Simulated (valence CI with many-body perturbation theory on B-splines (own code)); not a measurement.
# Md⁵⁰⁺: calculated level list

Level of theory: relativistic CI+MBPT: five valence electrons over a frozen Dirac-Fock core [Kr] 4d10, radial functions for each j: 7 s, 7 p, 7 d, 7 f, 4 g, 2 h, with the one-electron correlation potential Σ1 (screened to all orders), the two-electron term Σ2, the three-electron term Σ3, Breit, model QED; selected single and double excitations, second order for the rest, scaled by the run's own slope (own B-spline code, finite nucleus).

No measured spectrum was set against this ion. As an estimate, large intervals hold to a few tenths of a per cent, small ones and those within an open d or f shell to about a per cent. Among the levels kept, up to 930 cm⁻¹ of a level comes from second order outside the variational space, and about a tenth of that is noise between levels of different J, which matters for small intervals. Only levels of the ground parity were solved; by the run's estimate the other parity begins above the list, which can be wrong where configurations are misplaced.

Levels 46 to 90 of 194, with energies above the lowest level, (4f5/2^5) J=5/2. "Leading %" is the weight of the configuration and term that name the level; weights of strongly mixed levels are sums over their largest components and can fall short. In the jj column 3d3/2^4 stands for four electrons in 3d with j = 3/2. Lifetimes count E1, E2, E3, M1 and M2 decay at the calculated energies, and are blank where another channel may lead or the interval is too uncertain; long ones can be off by a factor of two.

```tsv
No.	Configuration	Term	J	E (eV)	Leading %	g	Lifetime	Leading jj
46	4f⁵	²H°	11/2	58.656	36	1.061		4f5/2^3 4f7/2^2 (94 %)
47	4f⁵	²G°	9/2	58.754	25	1.035	33.2 μs	4f5/2^3 4f7/2^2 (88 %)
48	4f⁵	²D°	5/2	59.110	36	1.201	19.8 μs	4f5/2^3 4f7/2^2 (96 %)
49	4f⁵	⁴G°	7/2	59.199	28	1.117	7.97 μs	4f5/2^3 4f7/2^2 (89 %)
50	4f⁵	²I°	13/2	59.533	30	1.045	16.1 μs	4f5/2^3 4f7/2^2 (94 %)
51	4f⁵	⁴P°	1/2	62.682	50	1.421	4.93 μs	4f5/2^3 4f7/2^2 (97 %)
52	4f⁵	⁴D°	3/2	63.100	32	1.078	3.98 μs	4f5/2^3 4f7/2^2 (86 %)
53	4f⁵	²H°	9/2	63.797	20	1.015	5.15 μs	4f5/2^3 4f7/2^2 (85 %)
54	4f⁵	⁶P°	7/2	64.283	36	1.224	9.90 μs	4f5/2^3 4f7/2^2 (77 %)
55	4f⁵	⁴I°	13/2	64.523	22	1.096	7.44 μs	4f5/2^3 4f7/2^2 (76 %)
56	4f⁵	²H°	11/2	66.033	21	1.093		4f5/2^3 4f7/2^2 (56 %)
57	4f⁵	⁴K°	17/2	66.634	44	1.076	33.6 μs	4f5/2^3 4f7/2^2 (82 %)
58	4f⁵	⁶H°	15/2	67.503	35	1.099	4.18 μs	4f5/2^2 4f7/2^3 (83 %)
59	4f⁵	²H°	9/2	68.329	30	1.012	23.9 μs	4f5/2^3 4f7/2^2 (85 %)
60	4f⁵	⁴I°	11/2	69.007	24	1.053	3.63 μs	4f5/2^2 4f7/2^3 (62 %)
61	4f⁵	⁶H°	13/2	69.160	25	1.061	4.18 μs	4f5/2^2 4f7/2^3 (67 %)
62	4f⁵	⁴F°	5/2	70.035	31	0.953	3.08 μs	4f5/2^2 4f7/2^3 (80 %)
63	4f⁵	²K°	15/2	70.136	27	1.074	11.5 μs	4f5/2^3 4f7/2^2 (62 %)
64	4f⁵	⁶F°	7/2	70.271	28	1.053	2.63 μs	4f5/2^2 4f7/2^3 (82 %)
65	4f⁵	²G°	9/2	71.143	22	1.131	4.05 μs	4f5/2^2 4f7/2^3 (63 %)
66	4f⁵	⁴D°	5/2	71.466	31	1.145	6.47 μs	4f5/2^3 4f7/2^2 (65 %)
67	4f⁵	⁴F°	7/2	71.510	23	1.119	8.07 μs	4f5/2^3 4f7/2^2 (62 %)
68	4f⁵	⁴K°	17/2	71.584	38	1.063	5.45 μs	4f5/2^2 4f7/2^3 (89 %)
69	4f⁵	⁴M°	19/2	71.783	61	1.040	6.16 μs	4f5/2^2 4f7/2^3 (98 %)
70	4f⁵	²H°	11/2	71.798	32	1.098		4f5/2^3 4f7/2^2 (88 %)
71	4f⁵	²I°	13/2	71.928	32	1.052		4f5/2^3 4f7/2^2 (82 %)
72	4f⁵	⁴D°	3/2	72.317	31	1.178	3.37 μs	4f5/2^2 4f7/2^3 (76 %)
73	4f⁵	⁴G°	9/2	72.457	29	1.109	7.17 μs	4f5/2^3 4f7/2^2 (68 %)
74	4f⁵	⁴F°	5/2	72.463	35	1.044	6.93 μs	4f5/2^3 4f7/2^2 (73 %)
75	4f⁵	⁴I°	9/2	73.319	27	1.049	3.54 μs	4f5/2^2 4f7/2^3 (90 %)
76	4f⁵	⁴M°	21/2	73.520	52	1.046	8.03 μs	4f5/2^2 4f7/2^3 (96 %)
77	4f⁵	⁴P°	1/2	73.640	67	1.726	3.46 μs	4f5/2^2 4f7/2^3 (93 %)
78	4f⁵	⁴K°	15/2	73.696	49	1.047	6.63 μs	4f5/2^2 4f7/2^3 (83 %)
79	4f⁵	⁴L°	19/2	73.826	51	1.064	6.73 μs	4f5/2^2 4f7/2^3 (99 %)
80	4f⁵	⁴D°	3/2	74.137	31	1.212	7.86 μs	4f5/2^3 4f7/2^2 (63 %)
81	4f⁵	⁴G°	11/2	75.036	25	1.146		4f5/2^2 4f7/2^3 (78 %)
82	4f⁵	²M°	17/2	75.542	41	1.011	9.91 μs	4f5/2^2 4f7/2^3 (96 %)
83	4f⁵	⁴H°	13/2	75.685	38	1.064		4f5/2^2 4f7/2^3 (93 %)
84	4f⁵	⁴D°	1/2	75.819	53	0.673		4f5/2^3 4f7/2^2 (74 %)
85	4f⁵	⁴G°	5/2	76.146	23	1.005	2.88 μs	4f5/2^2 4f7/2^3 (84 %)
86	4f⁵	⁴F°	7/2	76.177	29	1.009		4f5/2^2 4f7/2^3 (60 %)
87	4f⁵	⁴K°	11/2	76.207	22	1.041	4.21 μs	4f5/2^2 4f7/2^3 (90 %)
88	4f⁵	⁴D°	7/2	76.958	33	1.165		4f5/2^2 4f7/2^3 (73 %)
89	4f⁵	²H°	11/2	77.656	38	1.039		4f5/2^2 4f7/2^3 (93 %)
90	4f⁵	²O°	23/2	77.888	100	1.036	23.2 μs	4f5/2^2 4f7/2^3 (100 %)
```

Where two levels of one J and parity lie close, their mixing, g and order are uncertain.

Time and hardware: the calculation behind this took 4.9 min (wall time) on one thread of Intel Xeon at 2.3 GHz. The host was shared with other jobs.
